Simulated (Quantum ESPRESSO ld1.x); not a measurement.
Species: Am XVII. Configuration: [Xe] 4f14 5d10 6s1.

Calculated with ld1.x of Quantum ESPRESSO 7.5: scalar-relativistic Kohn-Sham, LDA (Slater exchange, VWN5 correlation), spin-polarised, spherical densities, point nucleus; open shells are filled with parallel spins first.

Energy parts (eV):
total: -824614.2
kinetic: 985592.3
electron-nucleus: -2078324.7
Hartree: 281018.4
exchange-correlation: -12900.1

Orbitals (lengths in bohr, moments of r in powers of bohr):
| orbital | occ. | eigenvalue (eV) | <r^2> |
|---|---|---|---|
| 1s up | 1 | -125873 | 0.0002383 |
| 1s down | 1 | -125873 | 0.0002383 |
| 2s up | 1 | -24073.5 | 0.003547 |
| 2s down | 1 | -24073.4 | 0.003547 |
| 2p up | 3 | -19807.4 | 0.003233 |
| 2p down | 3 | -19807.3 | 0.003233 |
| 3s up | 1 | -6366.42 | 0.02274 |
| 3s down | 1 | -6366.34 | 0.02274 |
| 3p up | 3 | -5192.40 | 0.02472 |
| 3p down | 3 | -5192.32 | 0.02472 |
| 3d up | 5 | -4228.13 | 0.02063 |
| 3d down | 5 | -4228.05 | 0.02063 |
| 4s up | 1 | -1872.37 | 0.1040 |
| 4s down | 1 | -1872.26 | 0.1040 |
| 4p up | 3 | -1489.06 | 0.1225 |
| 4p down | 3 | -1488.94 | 0.1225 |
| 4d up | 5 | -1122.63 | 0.1328 |
| 4d down | 5 | -1122.50 | 0.1328 |
| 4f up | 7 | -740.994 | 0.1286 |
| 4f down | 7 | -740.865 | 0.1286 |
| 5s up | 1 | -644.910 | 0.4258 |
| 5s down | 1 | -644.642 | 0.4254 |
| 5p up | 3 | -520.952 | 0.5327 |
| 5p down | 3 | -520.587 | 0.5316 |
| 5d up | 5 | -393.871 | 0.6822 |
| 5d down | 5 | -393.289 | 0.6793 |
| 6s up | 1 | -301.216 | 1.499 |
| 6s down | 0 | -299.472 | 1.495 |

The highest occupied level is 6s up at -301.22 eV. For comparison, the ionisation energy in NIST's Atomic Spectra Database is 305 eV (theoretical). In exact Kohn-Sham theory the highest level is minus the ionisation energy; the functional's error, spin-orbit coupling or QED terms that a run lacks, the filling of open shells and the uncertainty of a tabulated value can all part the two. Summed over all electrons, <r^2> = 16.85 bohr^2, which gives a Langevin (diamagnetic) susceptibility term of -13.3 x 10^-6 cm^3/mol. The density falls to 0.001 e/bohr^3 at r = 2.09 bohr. Spin moment in Bohr magnetons: 1.

Beside tabulated values, note that scalar-relativistic runs lack spin-orbit coupling.

The run behind this took 1.1 s of wall time on one thread (processor not recorded).
